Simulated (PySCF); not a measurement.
Two-component Hartree-Fock for U(67+) (uranium, charge +67)

Start: [Ar] 3d7; 3d3/2 filled at m_j = -3/2, -1/2, +1/2, +3/2; 3d5/2 filled at m_j = +1/2, +3/2, +5/2. Calculated with PySCF 2.14 in an uncontracted even-tempered set (15 s from 23 bohr⁻², ratio 2.8; 13 p from 30 bohr⁻², ratio 2.8; 8 d from 30 bohr⁻², ratio 2.8; 3 f from 100 bohr⁻², ratio 3): generalised Hartree-Fock with the X2C-1e Hamiltonian and a Gaussian nucleus; one run each with spin-orbit coupling (SO) switched off, then screened by Boettger's factors.

| spinor shell | electrons | ε, spin-free (eV) | ε, screened SO (eV) | weight of nominal j (screened SO) | rms radius, screened SO (bohr) |
| --- | --- | --- | --- | --- | --- |
| 1s1/2 | 2 | -121123.9 | -121041.7 | 1.000 | 0.0153 |
| 2s1/2 | 2 | -26588.5 | -26559.8 | 1.000 | 0.0616 |
| 2p1/2 | 2 | -22944.8 | -25795.2 | 1.000 | 0.0516 |
| 2p3/2 | 4 | -22944.8 | -21921.3 | 1.000 | 0.0610 |
| 3s1/2 | 2 | -9881.2 | -9872.4 | 1.000 | 0.154 |
| 3p1/2 | 2 | -8831.4 | -9555.5 | 1.000 | 0.145 |
| 3p3/2 | 4 | -8831.4 | -8563.1 | 1.000 | 0.163 |
| 3d3/2 | 4 | -8006.3 | -8118.7 | 0.998 | 0.139 |
| 3d5/2 | 3 | -8006.3 | -7921.6 | 0.999 | 0.143 |

| quantity | spin-free | screened SO |
| --- | --- | --- |
| E (hartree) | -23467.47082 | -23556.40992 |
| M_J | 9/2 | 9/2 |
| ⟨J²⟩ | 24.750 | 24.750 |
| ⟨L²⟩ | 12.000 | 16.647 |
| ⟨S²⟩ | 3.750 | 2.498 |

Each row is a mean over spinors that exchange with the open shell spreads.

Breit and QED terms are absent; they matter most for the inner s and p1/2 levels.

Densities and radii are taken from the X2C orbitals without a picture-change correction, which distorts them close to the nucleus.

Without spin-orbit coupling the j labels of p, d and f shells carry no meaning; the spin-free column gives the mean over the occupied spinors of each nl shell.

Run times: of two timed runs behind this, the shorter needed 5.5 s of wall time and the longer 13 s, on one thread of Arm Neoverse V1. The hosts were shared with other jobs. Work shared with other runs, such as the integrals, isn't counted.
